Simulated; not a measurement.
One change: `CB(Cl)[SiH2]O` becomes `CB(Cl)Br`.

PBE0-D4/def2-TZVP geometries, multiplicity 1. Each molecule was computed in one conformer, which needn't be the lowest.

Scalar relativity is left out up to krypton.

```
                                        property  `CB(Cl)[SiH2]O`
             HOMO–LUMO gap (PBE/def2-TZVPP) / eV             3.54
              HOMO energy (PBE0/def2-TZVPP) / eV            -7.51
               LUMO energy (PBE/def2-TZVPP) / eV            -2.66
size of the dipole moment (B3LYP/def2-TZVPP) / D             2.16
              LUMO energy (PBE0/def2-TZVPP) / eV            -1.75
               HOMO energy (PBE/def2-TZVPP) / eV            -6.21
```

Q: What does the change do to each property? (Estimate.)

A: Computed: 
```
                                        property  `CB(Cl)Br`  shift
             HOMO–LUMO gap (PBE/def2-TZVPP) / eV        4.75   1.21
              HOMO energy (PBE0/def2-TZVPP) / eV       -8.38  -0.87
               LUMO energy (PBE/def2-TZVPP) / eV       -2.32   0.34
size of the dipole moment (B3LYP/def2-TZVPP) / D        1.41  -0.75
              LUMO energy (PBE0/def2-TZVPP) / eV       -1.39   0.36
               HOMO energy (PBE/def2-TZVPP) / eV       -7.07  -0.86
```

With PBE0 the HOMO falls by 0.87 eV and the LUMO rises by 0.36 eV, so the gap widens by about 1.23 eV. PBE moves the HOMO by -0.86 eV and ωB97M-V by -0.94 eV. Dipoles are sizes alone; their direction can turn.

B3LYP here is the variant with VWN-RPA as its local correlation; programs differ in this.

Positive LUMOs are unbound, so they and the gaps depend on the basis.

Wall-clock times of runs on species here (7 to 11 atoms): PBE0-D4/def2-TZVPP single point (2 runs), 2.9 to 4.9 s each on 2 to 4 threads; B97M-V/def2-TZVPP single point, 13 s on 2 threads; wB97M-V/def2-TZVPP single point (2 runs), 11 to 16 s each on 2 to 4 threads; PBE0-D4/def2-TZVP relaxation (2 runs), 39 to 40 s each on 2 to 4 threads; PBE0-D4/def2-TZVP vibrational analysis, 3.1 min on 2 threads. The processor was Arm Neoverse V2 (where recorded). Some hosts were shared, so the times are rough. The program was a development build.
